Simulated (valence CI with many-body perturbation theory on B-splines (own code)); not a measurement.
Cf LXXVI: calculated level list

Calculated by valence CI with perturbative core correlation (CI+MBPT): five valence electrons over a frozen Dirac-Fock core [Ar], radial functions for each j: 7 s, 7 p, 8 d, 6 f, 4 g, 1 h, with the one-electron correlation potential Σ1 (screened to all orders), the two-electron term Σ2, the three-electron term Σ3, Breit, model QED; selected single and double excitations, second order for the rest, scaled by the run's own slope (own B-spline code, finite nucleus).

The last digits are not significant, and no measured levels were compared; by estimate large intervals hold to a few tenths of a per cent, small ones and those within an open d or f shell to about a per cent. The list stops below the first excitations out of the core. Only levels of the ground parity were solved; by the run's estimate the other parity begins above the list, which can be wrong where configurations are misplaced.

Levels 1 to 10 of 10, with energies above the lowest level, (3d3/2^4 3d5/2) J=5/2. "Leading %" is the weight of the configuration and term that name the level; weights of strongly mixed levels are sums over their largest components and can fall short, so below about 35 % the name and the second component can differ from the true leading terms, or belong to a minority configuration. In the jj column 3d3/2^4 stands for four electrons in 3d with j = 3/2.

| No. | Configuration | Term | J | E (cm⁻¹) | Leading % | g | Leading jj |
| --- | --- | --- | --- | --- | --- | --- | --- |
| 1 | 3d5 | 2D | 5/2 | 0 | 29 | 1.205 | 3d3/2^4 3d5/2 (100 %) |
| 2 | 3d5 | 6S | 5/2 | 2015700 | 28 | 1.297 | 3d3/2^3 3d5/2^2 (99 %) |
| 3 | 3d5 | 2H | 11/2 | 2130700 | 48 | 1.075 | 3d3/2^3 3d5/2^2 (100 %) |
| 4 | 3d5 | 4G | 7/2 | 2132900 | 29 | 1.152 | 3d3/2^3 3d5/2^2 (100 %) |
| 5 | 3d5 | 4D | 3/2 | 2168100 | 36 | 1.089 | 3d3/2^3 3d5/2^2 (100 %) |
| 6 | 3d5 | 2G | 9/2 | 2212100 | 38 | 1.113 | 3d3/2^3 3d5/2^2 (100 %) |
| 7 | 3d5 | 2D | 5/2 | 2268500 | 43 | 1.108 | 3d3/2^3 3d5/2^2 (99 %) |
| 8 | 3d5 | 2F | 7/2 | 2313200 | 39 | 1.046 | 3d3/2^3 3d5/2^2 (100 %) |
| 9 | 3d5 | 2S | 1/2 | 2342300 | 38 | 1.674 | 3d3/2^3 3d5/2^2 (99 %) |
| 10 | 3d5 | 2D | 3/2 | 2554600 | 68 | 0.804 | 3d3/2^3 3d5/2^2 (99 %) |

The ionisation energy to 3d4 3P_0 of the next ion comes out as 9663.4 eV (NIST: 9660 ± 100 eV (theoretical)). All 10 levels together are meant to be complete up to 2961700 cm⁻¹.

Timing: the calculation behind this needed 27 s of wall time on one thread of Arm Neoverse V2. The host was shared with other jobs.
